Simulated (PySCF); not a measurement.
## Eu(CH3)3: from a saddle point downhill

PySCF 2.14.0, RKS PBE, Eu lcecp-1-SVP with ECP52, C def2-SVP, H def2-SVP; non-relativistic Hamiltonian with scalar-relativistic core potentials where named; density fitting; no spin-orbit coupling. Relaxed within the symmetry of its start, the geometry (C3h) is

```xyz
13

Eu    0.0000    0.0000    0.0000
C     2.4283   -0.0229    0.0000
H     2.8528    0.5161   -0.8835
H     2.8528    0.5161    0.8835
H     2.9054   -1.0316    0.0000
C    -1.1943    2.1144    0.0000
H    -1.8734    2.2125   -0.8835
H    -1.8734    2.2125    0.8835
H    -0.5593    3.0320    0.0000
C    -1.2340   -2.0915    0.0000
H    -0.9794   -2.7287   -0.8835
H    -0.9794   -2.7287    0.8835
H    -2.3461   -2.0004    0.0000
```

and its lowest harmonic modes are -101, -20, -20, -11, 97, 97 cm⁻¹ (negative: unstable). It was moved along the lowest mode and relaxed again, within the group C3 that the move left.

**Question.** Where does it end, and how much lower?

**Answer.** In C3, 0.240 eV lower, after 19 steps:
```xyz
13

Eu    0.0000    0.0000   -0.9541
C     2.1783   -0.0016    0.0447
H     2.9995    0.3318   -0.6336
H     2.1988    0.6851    0.9227
H     2.4602   -1.0122    0.4208
C    -1.0878    1.8873    0.0447
H    -1.7871    2.4317   -0.6336
H    -1.6927    1.5616    0.9227
H    -0.3535    2.6366    0.4208
C    -1.0906   -1.8857    0.0447
H    -1.2124   -2.7635   -0.6336
H    -0.5061   -2.2467    0.9227
H    -2.1066   -1.6245    0.4208
```

**Question.** How do the contacts change?

**Answer.** 
```tsv
contact	saddle (Å)	end (Å)
Eu1–C2 (CH3)	2.428	2.396
Eu1–C6 (CH3)	2.428	2.396
Eu1–C10 (CH3)	2.428	2.396
```


**Question.** Is the end a minimum?

**Answer.** Probably not: 3 of the modes stay unstable (below −25 cm⁻¹), though so soft as to be near the noise; lowest modes -37, -37, -32, 92, 108, 108 cm⁻¹.

An lcecp potential fixes the number of 4f electrons, so in runs with it no electron can move into or out of that shell.

State: singlet in the valence, with the 4f electrons in the core potential.

Timing: 4 timed runs behind this (inputs of 13 atoms) needed 61 s to 2.8 min of wall time each, on 2 threads of Arm Neoverse V1. The hosts were shared with other jobs.
